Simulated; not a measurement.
The gradient vanishes at this geometry of [Ge(OH)4]+ (point group C2).

```xyz
9

O      0.2960     1.5434    -0.8989
Ge    -0.0100     0.0250     0.0050
O     -1.1096     0.5765     1.3099
O     -0.8635    -1.0542    -1.1056
O      1.4712    -0.5252     0.7994
H     -0.1541     1.6160    -1.7716
H     -0.7070     0.6377     2.2063
H     -1.0971    -1.9409    -0.7585
H      2.1742    -0.8783     0.2142
```
Charge +1, spin multiplicity 2.

Q: Is this stationary point a minimum or a saddle point for PBE/def2-TZVP, unrestricted as run? Give the evidence from the Hessian.

A: Minimum. Harmonic wavenumbers (cm⁻¹): 70, 84, 164, 167, 174, 202, 261, 356, 385, 594, 626, 648 (the lowest ones). At this point <S²> = 0.75.
